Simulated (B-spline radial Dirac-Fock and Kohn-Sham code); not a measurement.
# Total and shell-resolved photoionisation of Mt⁴⁺

System: Mt⁴⁺, 1s2 2s2 2p6 3s2 3p6 3d10 4s2 4p6 4d10 4f14 5s2 5p6 5d10 5f14 6s2 6p6 6d5 (predicted ground configuration).

Level of theory: independent-particle photoionisation in a Dirac-Hartree-Slater potential with a Latter tail, all multipoles, thresholds from Dirac-Fock ΔSCF; a radial atomic solver.

Computed thresholds (eV): K 177359.9, L1 35829.4, L2 34762.8, L3 25588.2, M1 9643.9, M2 9145.6, M3 6926.4, M4 6169.4, M5 5780.4, N1 2783.3, N2 2544.7, N3 1915.1, N4 1546.7, N5 1441.9, N6 956.6, N7 927.0, O1 746.8, O2 641.3, O3 468.3, O4 313.4, O5 288.1, O6 105.2, O7 100.4, P1 169.4, P2 131.2, P3 95.66, P4 52.50, P5 49.89.

| photon energy (eV) | total (b) | K (%) | L (%) | M (%) | N (%) | O (%) | P (%) |
| --- | --- | --- | --- | --- | --- | --- | --- |
| 60 | 5.155e+06 | – | – | – | – | – | 100.0 |
| 141 | 2.943e+07 | – | – | – | – | 96.0 | 4.0 |
| 150 | 2.661e+07 | – | – | – | – | 96.3 | 3.7 |
| 611 | 1.108e+06 | – | – | – | – | 92.8 | 7.2 |
| 2000 | 1.461e+06 | – | – | – | 82.5 | 16.4 | 1.1 |
| 2680 | 783000 | – | – | – | 81.6 | 17.2 | 1.3 |
| 4280 | 273000 | – | – | – | 80.4 | 18.0 | 1.6 |
| 6000 | 263100 | – | – | 53.3 | 37.0 | 8.8 | 0.9 |
| 8047.8 | 202600 | – | – | 70.4 | 23.3 | 5.7 | 0.6 |
| 11000 | 100900 | – | – | 72.6 | 21.4 | 5.4 | 0.7 |
| 38800 | 15130 | – | 72.7 | 19.8 | 5.7 | 1.6 | 0.3 |
| 54400 | 6517 | – | 73.5 | 19.2 | 5.5 | 1.5 | 0.3 |
| 59318.2 | 5235 | – | 73.6 | 19.1 | 5.5 | 1.5 | 0.3 |
| 100000 | 1368 | – | 74.2 | 18.7 | 5.3 | 1.5 | 0.3 |
| 112000 | 1020 | – | 74.2 | 18.6 | 5.3 | 1.5 | 0.3 |
